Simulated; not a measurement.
Ce+, 57 electrons, occupied as [Kr] 4d10 4f3 5p6 5d2 (not the ground configuration). Calculated with a radial shooting solver on a logarithmic mesh with Libxc functionals: Dirac Kohn-Sham, PBE, spin-unpolarised, spherical densities, point nucleus; open shells fill j = l - 1/2 first.

Normalised radial functions P(r) = r R(r) (large component), r in bohr:

```
   r/bohr * 4d3/2, o 5d3/2 (the largest magnitude, 1.28, reaches the edge; | marks zero, & curves that meet)
 0.002448                             &
 0.003291                             &
 0.004425                             &
 0.005949                             &
 0.007998                             &
  0.01075                             &
  0.01457                             &
  0.01959                             &
  0.02634                             o*
  0.03542                             o *
  0.04762                             |o *
  0.06402                             |o    *
  0.08607                             | o      *
   0.1157                             |  o         *
   0.1556                             |   o          *
   0.2109                             |  o         *
   0.2835                             o  *
   0.3811                  *       o  |
   0.5124     *                 o     |
    0.689  *                     o    |
   0.9263        *                    o
    1.245                  *          |      o
    1.674                         *   |           o
    2.251                            *|             o
    3.051                             *           o
    4.102                             *       o
    5.515                             *   o
    7.414                             *o
    9.968                             &
```

4d3/2: eigenvalue -110.97 eV, 1 radial node at r = 0.305 bohr, <r> = 0.746 bohr, 90 % of the charge inside 1.12 bohr. 5d3/2: eigenvalue -7.465 eV, 2 radial nodes at r = 0.296, 0.928 bohr, <r> = 2.84 bohr, 90 % of the charge inside 4.43 bohr.

Cost: the calculation behind this took 0.23 s of wall time on one thread (processor not recorded).
